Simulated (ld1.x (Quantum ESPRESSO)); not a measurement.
## selenium TM semilocal: all-electron and pseudo phase curves

```
Element                 : Se (Z = 34)
Generator               : ld1.x (Quantum ESPRESSO) 7.5
Type                    : norm-conserving Troullier–Martins (semilocal form)
Functional              : PBE
Relativity              : scalar-relativistic
Frozen core             : [Ar]
Valence charge          : 16
Reference configuration : 3d10 4s2 4p3.5 (charge +0.5)
Partial waves           : 4p (bound): rc 1.90 bohr; 3d (bound): rc 0.55 bohr; 4s (bound): rc 1.45 bohr
Local potential         : the s channel
Core correction         : none
```

The phase is arctan(r·u′/u) with u = r·R(r), unwrapped; energies in Ry, scanned from -6 to 5 Ry. A pole is an energy at which the radial function vanishes at the test radius. The pseudo phase is shifted by a multiple of π to meet the all-electron one at the reference energy, and phase errors are pseudo minus all-electron; the curves can meet again beyond the range given. Levels narrower than the energy grid can be missing from the lists of poles.

```tsv
channel	radius (bohr)	reference energy (Ry)	poles, all-electron	poles, pseudo	unbroken range about the reference energy with phases within 0.05 rad	phase error 1 Ry above the reference energy (rad)
s	2.05	-1.61	0.30	0.27	below 3.5	-0.001
p	2.05	-0.79	1.88	1.80	below 4.5	-0.003
d	2.05	-4.27	-4.24, 4.58	-4.24, 4.59	the whole range	+0.000
```

A Bessel basis up to 400 Ry misses an occupied level by 0.03 Ry, so cutoffs and ghosts were not judged.

Phases in the s channel:

```json
{"E (Ry)": "-6.00", "all-electron": "1.315", "pseudo": "1.314"}
{"E (Ry)": "-5.48", "all-electron": "1.293", "pseudo": "1.292"}
{"E (Ry)": "-4.96", "all-electron": "1.264", "pseudo": "1.264"}
{"E (Ry)": "-4.44", "all-electron": "1.225", "pseudo": "1.224"}
{"E (Ry)": "-3.92", "all-electron": "1.167", "pseudo": "1.165"}
{"E (Ry)": "-3.40", "all-electron": "1.070", "pseudo": "1.068"}
{"E (Ry)": "-2.88", "all-electron": "0.880", "pseudo": "0.878"}
{"E (Ry)": "-2.36", "all-electron": "0.406", "pseudo": "0.403"}
{"E (Ry)": "-1.84", "all-electron": "-0.563", "pseudo": "-0.564"}
{"E (Ry)": "-1.32", "all-electron": "-1.150", "pseudo": "-1.150"}
{"E (Ry)": "-0.80", "all-electron": "-1.378", "pseudo": "-1.379"}
{"E (Ry)": "-0.28", "all-electron": "-1.493", "pseudo": "-1.495"}
{"E (Ry)": "0.24", "all-electron": "-1.564", "pseudo": "-1.567"}
{"E (Ry)": "0.76", "all-electron": "-1.615", "pseudo": "-1.620"}
{"E (Ry)": "1.28", "all-electron": "-1.658", "pseudo": "-1.665"}
{"E (Ry)": "1.80", "all-electron": "-1.698", "pseudo": "-1.708"}
{"E (Ry)": "2.32", "all-electron": "-1.737", "pseudo": "-1.753"}
{"E (Ry)": "2.84", "all-electron": "-1.782", "pseudo": "-1.807"}
{"E (Ry)": "3.36", "all-electron": "-1.836", "pseudo": "-1.878"}
{"E (Ry)": "3.88", "all-electron": "-1.908", "pseudo": "-1.986"}
{"E (Ry)": "4.40", "all-electron": "-2.016", "pseudo": "-2.178"}
{"E (Ry)": "4.92", "all-electron": "-2.199", "pseudo": "-2.593"}
```

Cost: the calculation behind this took 1.7 s on one thread (processor not recorded).
